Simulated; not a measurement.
Task: Coulomb parameter of the 6d shell of the dubnium ion Db+ in the model configuration [Rn] 5f14 6d3 7s1, as a second difference U = [E(n + 0.5) + E(n - 0.5) - 2 E(n)] / (0.5)^2 with all orbitals relaxed. "Bare": the charge of the atom changes with n. "Screened": the 7s shell takes up the change at fixed total charge, which measures U(6d,6d) + U(7s,7s) - 2 U(6d,7s). All-electron calculation, scalar-relativistic Kohn-Sham, SCAN, spin-unpolarised, spherical densities, finite nucleus; meta-GGA in the generalised Kohn-Sham scheme; Fermi nuclear charge, rms radius 5.96 fm (estimated from 0.836 A^(1/3) + 0.57 fm). Program: a radial shooting solver on a logarithmic mesh with Libxc functionals. Estimate both.

Result: U(bare) = 8.299 eV, U(screened by 7s) = 0.046 eV, against the Slater integral F0(6d,6d) = 10.710 eV with frozen orbitals.

Time and hardware: 5 timed runs behind this needed 0.19 s of wall time each, on one thread (processor not recorded).
